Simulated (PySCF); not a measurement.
# Checking a proposed structure

A compound C6H11FOSi gives the data below (simulated from a calculation) and was assigned the structure `CC(C)=C(C=O)C[SiH2]F`.

¹³C{¹H} NMR (computed): δ 236.8 (C), 139.9 (CH), 132.9 (CH2), 20.7 (CH), 18.3 (CH3), 16.5 (CH3).

¹H NMR (400 MHz, computed): δ 7.51 (m, 1H), 6.62 (m, 1H), 5.84 (m, 1H), 4.96 (m, 1H), 1.40 (m, 1H), 1.16 (d, 3H), 1.11 (d, 3H).

Calculated, not measured (PySCF): structure optimised with GFN2-xTB, GIAO PBE0/pcSseg-1 shieldings. Rapidly exchanging positions averaged, in vacuum, one computed conformer, non-relativistic.

Chemical shifts δ = σref − σ; ¹H (σ = 31.72 ppm) and ¹³C (σ = 186.93 ppm) vs TMS, all at this level.

Q: Compare with the shifts computed for the proposed structure, pairing carbons in order of shift.

A: Numbering as in the mapped SMILES `[CH3:1][C:2]([CH3:3])=[C:4]([CH:5]=[O:6])[CH2:7][SiH2:8][F:9]` (H(Xn): hydrogen on atom n).

```
atom  computed for proposal  given list  difference
  C5                  191.8       236.8       -45.0
  C2                  164.3       139.9       +24.4
  C4                  138.5       132.9        +5.6
  C1                   26.2        20.7        +5.5
  C3                   21.8        18.3        +3.5
  C7                   19.9        16.5        +3.4
```

The rms difference is 21.2 ppm and the largest -45.0 ppm at C5 (aldehyde carbonyl carbon). The carbon types in order of shift don't match either: CH, C, C, CH3, CH3, CH2 for the proposal against C, CH, CH2, CH, CH3, CH3 in the data. The proposal doesn't fit.

Q: Which isomer fits?

A: `O=C(C=C)[Si@H](F)C(C)C`.

1. Carbon types of the structure: 1 × C, 2 × CH, 1 × CH2, 2 × CH3, leaving 1 H on heteroatoms.
2. δC 236.8: carbonyl carbon.
3. δC 139.9: α carbon of a C=C–C=O unit; an sp2 carbon of a C=C bond.
4. δC 132.9: β carbon of a C=C–C=O unit; conjugation with the carbonyl draws π density from the β position.
5. δH 7.51: hydrogen on an α carbon of a C=C–C=O unit; olefinic region.

Other isomers checked: CC(C)[SiH2]/C(F)=C/C=O (rms 26.7 ppm); C=C(C)[Si@@H](C=O)[C@@H](C)F (rms 28.1 ppm).

This is the structure that produced the data.

Splittings by ¹⁹F in the carbon and heteronuclear signals aren't shown, as no couplings were computed. Shifts are as computed. Against solution values, carbons near 30 ppm lie about +3 ppm off and those near 130 ppm about +5 ppm. Of 1309 compounds with measured shifts, 239 miss one by over three times the rms of a fit or turn the order of signals round; such compounds aren't used in these exercises. Multiplicities follow the n + 1 count of equivalent neighbours, as no J values were calculated; m marks all less simple cases, F and P coupling included.

Cost: 4 timed runs behind this (PBE0/pcSseg-1 NMR shielding; inputs of 20 atoms) took 50 to 91 s of wall time each, on one thread of Arm Neoverse N1 or Arm Neoverse V1. The hosts were shared with other jobs, which can slow a run.
